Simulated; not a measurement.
Reaction (hydrogenolysis of a B–Cl bond): `CNBCl` + H₂ → `BNC` + HCl

Computed with an electronic-structure code on PBE0-D4/def2-TZVP structures; ΔE is electronic, products minus reactants. CCSD(T)/CBS is the MP2 limit (def2-TZVPP, def2-QZVPP) plus CCSD(T) − MP2 in def2-TZVPP, frozen cores. This one scheme is used for every species. One conformer a species, not always the lowest.

```json
{"species": "`CNBCl`", "CCSD(T)/CBS(def2) energy (Eh)": "-580.41629"}
{"species": "H₂", "CCSD(T)/CBS(def2) energy (Eh)": "-1.17544"}
{"species": "`BNC`", "CCSD(T)/CBS(def2) energy (Eh)": "-121.18426"}
{"species": "HCl", "CCSD(T)/CBS(def2) energy (Eh)": "-460.38127"}
```

Question: Work out ΔE.

Answer: ΔE = (-121.18426) + (-460.38127) − (-580.41629) − (-1.17544) = 0.02620 Eh = +68.8 kJ/mol.

Largest T1 diagnostic among the species: 0.012.

The D4 term adds +5.8 kJ/mol with B3LYP and +3.1 kJ/mol with PBE0; it sums over pairs of atoms, weighted by their polarisabilities, and B3LYP, whose exchange is more repulsive, gets the larger term. In def2-TZVPP, CCSD(T) changes the Hartree–Fock value by +10.5 kJ/mol (the triples alone add +3.9 kJ/mol) and MP2 changes it by +18.9 kJ/mol.

B3LYP here is the variant with VWN-RPA as its local correlation; programs differ in this.

Wall times of runs on species here (2 to 9 atoms): PBE0-D4/def2-TZVPP single point (4 runs), 0.05 to 3.2 s each; MP2/def2-QZVPP single point (2 runs), 4.6 to 36 s each. They ran on 2 to 4 threads of Arm Neoverse V2 (where recorded). Some hosts were shared, so the times are rough. The program was a development build.
